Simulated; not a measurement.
Relaxation path of [HfCl4]+ (multiplicity 4). Level of theory: r2SCAN/def2-TZVP with def2 ECPs, unrestricted as run.

```xyz
5

Hf     0.0082    -0.0028    -0.0099
Cl     1.7756    -0.5703    -1.2374
Cl     0.6339     0.4806     2.1280
Cl    -0.9541     1.7999    -0.9187
Cl    -1.4636    -1.7074     0.0380
```
Charge +1, spin multiplicity 4.

Energy above the end point at the optimiser's evaluations (trial steps that it rejected included):

(evaluation, kcal/mol): (1, 58.23); (2, 32.21); (4, 23.35); (5, 16.53); (6, 9.65); (8, 2.18); (9, 0.97); (11, 0.20); (12, 0.09); (13, 0.01); (15, 0.00); (16, 0.00)

Distances along the way (Å):

| evaluation | Hf1–Cl2 | Hf1–Cl4 | Hf1–Cl5 |
|---|---|---|---|
| 1 | 2.23 | 2.24 | 2.25 |
| 4 | 2.45 | 2.45 | 2.45 |
| 7 | 2.41 | 2.42 | 2.43 |
| 10 | 2.42 | 2.41 | 2.41 |
| 13 | 2.44 | 2.43 | 2.44 |
| 16 | 2.44 | 2.43 | 2.44 |

Outcome: the intended bonds are there, in a shape that is four-coordinate with largest angles of 165° and 165°, with two short Cl···Cl contacts of 2.73 Å (Cl2···Cl4 and Cl3···Cl5); minimum (C2v). Spin–orbit coupling is left out, which matters for heavy atoms. At this level the state lies 85.8 kcal/mol above the end found at multiplicity 2. <S²> = 3.76.
